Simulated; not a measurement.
Two members of one family (Series ZnMeX), computed with an electronic-structure code in the gas phase. The two geometries come from different levels. Binding counts from free atoms in the multiplicity of their measured ground term, without zero-point energy. A dash marks a value that wasn't run or was left out as unsound. The structures are stationary points that may keep the symmetry of their start. Remarks come from the PBE and PBE0 runs and from stability tests at other levels; not every state was tested. HOMO above LUMO (over both spins in singlets and doublets, within one spin in higher multiplets; at PBE or PBE0), or a gap under 0.15 eV within one spin, warns that the state may not be the lowest or that an electron is smeared out.

First: ZnMeEt (singlet, charge 0, r2SCAN-D4/def2-SVP geometry).

```xyz
12

Zn   -0.033    0.205   -0.816
C     0.894    0.293   -2.514
H     1.212   -0.706   -2.858
H     1.800    0.919   -2.452
H     0.255    0.722   -3.305
C    -0.973    0.120    0.887
C    -0.150   -0.437    2.055
H    -1.889   -0.486    0.751
H    -1.337    1.136    1.136
H    -0.726   -0.466    2.998
H     0.195   -1.468    1.865
H     0.751    0.167    2.254
```

```csv
level,HOMO (eV),LUMO (eV),gap (eV),vertical IE (eV),vertical triplet (eV),binding per atom (eV)
PBE-D4/def2-SVP,-5.54,-0.21,5.33,–,–,3.70
PBE-D4/def2-TZVP,-5.69,-0.69,5.00,8.63,4.97,3.65
r2SCAN-D4/def2-TZVP,-5.90,-0.33,5.56,8.64,4.99,3.62
PBE0-D4/def2-SVP,-6.71,0.48,7.19,–,–,3.66
PBE0-D4/def2-TZVP,-6.80,0.05,6.85,8.78,5.21,3.62
```

Metal–donor distances: 2 × C 1.94 to 1.95 Å.

Second: ZnMe(nPr) (singlet, charge 0, PBE-D4/def2-SVP geometry).

Cartesian coordinates in Å:
```
Zn -0.244 0.046 1.610
C -0.935 0.721 3.304
H -2.036 0.853 3.269
H -0.489 1.704 3.561
H -0.710 0.024 4.139
C 0.451 -0.632 -0.091
C 0.049 0.181 -1.333
C 0.613 -0.382 -2.642
H 0.117 -1.688 -0.208
H 1.563 -0.685 -0.019
H 0.384 1.237 -1.223
H -1.060 0.234 -1.413
H 0.265 -1.423 -2.811
H 0.309 0.221 -3.523
H 1.723 -0.409 -2.619
```

Task: Estimate the same table for the second.

Result: 
| level | HOMO (eV) | LUMO (eV) | gap (eV) | vertical IE (eV) | vertical triplet (eV) | binding per atom (eV) |
| --- | --- | --- | --- | --- | --- | --- |
| PBE-D4/def2-SVP | -5.57 | -0.26 | 5.31 | – | – | 3.83 |
| PBE-D4/def2-TZVP | -5.71 | -0.69 | 5.02 | 8.53 | 4.97 | 3.79 |
| r2SCAN-D4/def2-TZVP | -5.91 | -0.35 | 5.57 | – | 4.99 | 3.75 |
| PBE0-D4/def2-SVP | -6.73 | 0.44 | 7.17 | – | – | 3.80 |
| PBE0-D4/def2-TZVP | -6.81 | 0.04 | 6.86 | 8.69 | 5.21 | 3.75 |

Metal–donor distances: 2 × C 1.95 to 1.96 Å. Remarks: gap within one spin near zero at PBE or PBE0 (triplet).

Wall times: PBE-D4/def2-SVP single point (2 runs, 12 to 15 atoms), 0.7 to 1.1 s each; PBE0-D4/def2-SVP single point (2 runs, 12 to 15 atoms), 0.9 to 1.3 s each; PBE-D4/def2-TZVP single point (6 runs, 12 to 15 atoms), 1.4 to 7.5 s each; PBE-D4/def2-SVP relaxation (15 atoms), 4 s; PBE0-D4/def2-TZVP single point (6 runs, 12 to 15 atoms), 1.8 to 14 s each; r2SCAN-D4/def2-TZVP single point (5 runs, 12 to 15 atoms), 1.9 to 18 s each; r2SCAN-D4/def2-SVP relaxation (12 atoms), 9.5 s. They ran on 4 threads of Arm Neoverse V1 or Intel Xeon 6975P-C. Launch command of the longest: `dft run in.yaml --threads 4 --pin off --events-out ev --progress --plain --max-ram 3916MiB`. Each time covers all that its run computed. The hosts were shared, so the times are rough. The program was a development build.
